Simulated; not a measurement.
Reactions of CH₅BClFOSi (`FCO[SiH2]BCl`).

Calculated with an electronic-structure code (gas phase, PBE0-D4/def2-TZVP geometries, no zero-point term in ΔE). CBS: MP2 limit from def2 TZ/QZ plus the TZ coupled-cluster correction, frozen cores. This one scheme is used for every species. For Se outer-core shells are correlated without core-valence functions, which leaves a few kJ/mol of doubt a bond. Scalar relativity is left out up to krypton. Each species was taken in one conformer, which may not be the lowest.

Question: Order these by ΔE at CCSD(T)/CBS, lowest first. (Best estimate.)
A. `FCO[SiH2]BCl` + `[SiH3][SeH]` → `[SiH3][Se]BCl` + `FCO[SiH3]`
B. `FCO[SiH2]BCl` + `CS[SiH3]` → `CSBCl` + `FCO[SiH2][SiH3]`
C. `FCO[SiH2]BCl` + `[OH][AlH][SiH3]` → `[SiH3][SiH2]BCl` + `[OH][AlH][O]CF`
D. `FCO[SiH2]BCl` + `CB(O)[SiH3]` → `O[SiH2]OCF` + `CB([SiH3])BCl`
E. `FCO[SiH2]BCl` + NH₃ → `NBCl` + `FCO[SiH3]`
F. `FCO[SiH2]BCl` + `CC(N)F` → `C[SiH2]BCl` + `NC(F)OCF`
G. `FCO[SiH2]BCl` + `[ZnH2]` → `Cl[BH][ZnH]` + `FCO[SiH3]`
H. `FCO[SiH2]BCl` + silanol → `[SiH3]BCl` + `O[SiH2]OCF`

Answer: E (-155.9 kJ/mol), A (-97.1 kJ/mol), C (-69.5 kJ/mol), B (-49.9 kJ/mol), H (-26.9 kJ/mol), G (-1.8 kJ/mol), D (+12.5 kJ/mol), F (+93.0 kJ/mol).

Largest T1 diagnostic: 0.016, for `[ZnH2]`.

Wall-clock times of runs on species here (3 to 12 atoms): PBE0-D4/def2-TZVP relaxation (22 runs), 2.4 s to 4.4 min each; PBE0-D4/def2-TZVP vibrational analysis (17 runs), 7.5 s to 3.2 min each. They ran on 2 to 4 threads of various AMD EPYC, Arm Neoverse and Intel Xeon processors (where recorded). Some hosts were shared with other jobs. The program was a development build.
